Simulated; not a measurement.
Results of a calculation; reference values are marked as such.
Q: Successive ionisation energies (eV) of one element, from differences of total energies of ions in their ground configurations, starting at charge 44: 2402.3, 2469.3, 2536.6, 2604.2, 2672.0, 2759.2, 2829.2, 2899.6, 2970.2, 3041.0, 3315.1, 3381.8, 3447.2, 3535.0, 3602.9, 3669.5, 3845.9, 3919.6, 6998.2, 7158.8, 7320.2, 7482.2. Level of theory: non-relativistic Kohn-Sham, TPSS, spin-polarised, spherical densities, point nucleus; open shells are filled with parallel spins first (spin-orbit coupling, left out, can overturn this in heavy ions); meta-GGA in the generalised Kohn-Sham scheme; relativity is left out, which matters for an element this heavy (a radial shooting solver on a logarithmic mesh with Libxc functionals). Which element is it?

A: Thorium (Z = 90). The first species listed is Th44+ in [Kr] 4d10, the last Th65+ in [Ar] 3d7.

Run times: 23 timed runs behind this took 0.09 to 0.15 s of wall time each (median 0.13 s), on one thread (processor not recorded).
